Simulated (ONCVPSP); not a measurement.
# Cutoff test, manganese, ONCV

Mn, optimised norm-conserving Vanderbilt (ONCV), made with ONCVPSP 4.0.1 (PBEsol, fully relativistic). Core [Ne], reference 3s2 3p6 3d5 4s1 (charge +1). Waves: 3s+4s: rc 1.65 bohr, ncon 4, nbas 8, qcut 9 1/bohr, 2 projectors; 3p: rc 1.10 bohr, ncon 4, nbas 8, qcut 14.9 1/bohr, 3 projectors, debl 3.7 Ha; 3d: rc 1.50 bohr, ncon 3, nbas 7, qcut 8.9 1/bohr, 2 projectors, debl 1.2 Ha. Local part: polynomial inside 0.75 bohr (lpopt 5, dvloc0 0 Ha). Core correction: none.

Open shells are filled in proportion to 2j + 1.

Question: For each optimised wave give the share of its norm inside rc, the residual kinetic energy above qcut (Ha) and the cutoffs (Ha) for errors of 10, 1, 0.1 and 0.01 mHa per electron.

Answer:

```
               wave  norm inside rc  residual KE  10 mHa  1 mHa  0.1 mHa  0.01 mHa
                 3s           0.980      1.3e-08     8.2   18.5     25.3      30.3
                 4s           0.097      4.7e-08     6.6   17.5     25.8      31.5
           3p j=3/2           0.740      1.4e-08    21.9   49.9     67.0      79.6
p projector 2 j=3/2           0.040      2.5e-09    18.2   26.2     59.6      75.6
p projector 3 j=3/2           0.038      1.4e-08    21.1   39.7     66.2      80.9
           3p j=1/2           0.749      1.4e-08    22.3   48.9     66.6      79.3
p projector 2 j=1/2           0.040      2.7e-09    18.6   26.3     59.3      75.6
p projector 3 j=1/2           0.039      1.2e-08    21.5   32.0     66.3      81.3
           3d j=5/2           0.751      6.6e-05    29.2   34.2     39.1     105.3
d projector 2 j=5/2           0.135      1.2e-04    29.1   35.1     40.2      91.8
           3d j=3/2           0.754      6.7e-05    29.2   34.2     39.1     106.3
d projector 2 j=3/2           0.135      1.2e-04    29.1   35.1     40.2      92.2
```

The occupied waves need 50 Ha and 67 Ha for 1 and 0.1 mHa.

Time and hardware: the ONCVPSP run behind this took 6.3 s of wall time on one thread (processor not recorded).
